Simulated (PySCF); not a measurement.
These are B3LYP-D3(BJ)/def2-TZVP (PySCF 2.14.0) values and carry that method's errors. Isolated molecules, 0 K electronic values unless said otherwise. One relaxed conformer stands for a flexible species; it need not be the lowest. B3LYP has the VWN-RPA correlation part, as in Gaussian. Excitations are Tamm–Dancoff values on a coarser integration grid. The basis has no diffuse functions, so Rydberg states are missing or too high.

Reference species (SMILES): `C=CC(=C)OC` (C–C–C–O torsion 0°, C–C–O–C torsion 0°) (neutral, multiplicity 1).

```yaml
S1 excitation (TDA): 5.67 eV
brightest of the four lowest singlets (TDA): 6.68 eV
```

Changed species: `C=C/C=C\OC` (C–C–C–C torsion -180°, C–C–O–C torsion 180°).

Task: Predict the effect on the S1 excitation (TDA) and brightest of the four lowest singlets (TDA).

Result: the S1 excitation (TDA) falls by 0.16 eV, to 5.51 eV; the brightest of the four lowest singlets (TDA) falls by 1.17 eV, to 5.51 eV.
